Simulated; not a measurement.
Question: Lr3+, configuration [Rn] 5f14. Calculated with a radial shooting solver on a logarithmic mesh with Libxc functionals: Dirac Kohn-Sham, BP86, spin-unpolarised, spherical densities, point nucleus. Some entries of the table are withheld. Estimate them.

orbital  occ.  eigenvalue (hartree)  <1/r> (bohr^-1)
1s1/2       2             -5655.287            154.8
2s1/2       2             -1105.462            40.22
2p1/2       2             -1068.792              (1)
2p3/2       4             -817.1174              (2)
3s1/2       2             -289.2860            14.34
3p1/2       2             -272.8068            14.19
3p3/2       4             -213.1121            10.47
3d3/2       4             -188.6130            10.38
3d5/2       6             -177.4606            9.734
4s1/2       2             -79.00950            6.131
4p1/2       2             -71.38414            6.001
4p3/2       4             -54.96580            4.732
4d3/2       4             -43.36812            4.561
4d5/2       6             -40.51695            4.333
4f5/2       6             -25.23871            4.103
4f7/2       8             -24.43292            4.017
5s1/2       2             -19.20193              (3)
5p1/2       2             -16.01555            2.673
5p3/2       4             -11.65407            2.182
5d3/2       4                   (4)            1.964
5d5/2       6                   (5)            1.870
6s1/2       2              -3.54427            1.160
6p1/2       2              -2.57642            1.034
6p3/2       4              -1.88625           0.8264
5f5/2       6              -1.42342            1.371
5f7/2       8              -1.32540            1.328

Answer: 
(1) 2p1/2 <1/r> (bohr^-1): 39.97
(2) 2p3/2 <1/r> (bohr^-1): 26.01
(3) 5s1/2 <1/r> (bohr^-1): 2.794
(4) 5d3/2 eigenvalue (hartree): -7.10399
(5) 5d5/2 eigenvalue (hartree): -6.46801

The calculation behind this took 0.27 s on one thread (processor not recorded).
